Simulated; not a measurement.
Basis sets compared for NiBr2(IH)2 (C₆H₈Br₂N₄Ni). Charge 0, multiplicity 3. Geometry PBE-D4/def2-SVP. The program on 2 threads of AMD EPYC 7R13 on a shared host and a share (18 GiB) of an NVIDIA H100 80GB HBM3; times are rough, and most runs start from earlier orbitals.

```tsv
atom	x (Å)	y (Å)	z (Å)
Br1	2.626	-1.773	0.318
Br2	1.154	1.994	-2.200
C3	0.944	0.969	0.898
C4	0.177	2.522	2.369
C5	0.604	1.435	3.096
C6	-0.059	-0.917	-1.338
C7	-1.544	-2.602	-1.688
C8	-1.967	-1.514	-2.418
N9	0.398	2.204	1.040
N10	1.060	0.511	2.171
N11	-0.383	-2.204	-1.048
N12	-1.046	-0.510	-2.178
Ni13	1.459	0.085	-0.726
H14	0.254	2.786	0.203
H15	-0.250	3.475	2.696
H16	0.619	1.261	4.176
H17	1.502	-0.404	2.334
H18	0.251	-2.757	-0.455
H19	-1.971	-3.604	-1.589
H20	-2.834	-1.391	-3.075
H21	-0.996	0.434	-2.586
```

Single mean-field runs in def2-TZVP are fitted with def2-universal-jkfit.

Binding counts from free atoms (Br doublet, C triplet, N quartet, Ni triplet, H doublet) in the same basis, without a counterpoise term.

```
           level  functions  energy (Eh)  HOMO (eV)  LUMO (eV)  binding per atom (eV)  wall time
 PBE-D4/def2-SVP        275   -7106.5741      -4.17      -3.14                   4.68      3.2 s
PBE0-D4/def2-SVP        275   -7106.7685      -5.95      -1.46                   4.51      4.3 s
```

(1) Estimate the rows for PBE-D4/def2-TZVP (with forces), PBE0-D4/def2-TZVP.

Results:

(1) 
```csv
level,functions,energy (Eh),HOMO (eV),LUMO (eV),binding per atom (eV),wall time
PBE-D4/def2-TZVP (with forces),499,-7107.8998,-4.48,-3.46,4.56,6 s
PBE0-D4/def2-TZVP,499,-7108.0821,-6.18,-1.74,4.41,6 s
```
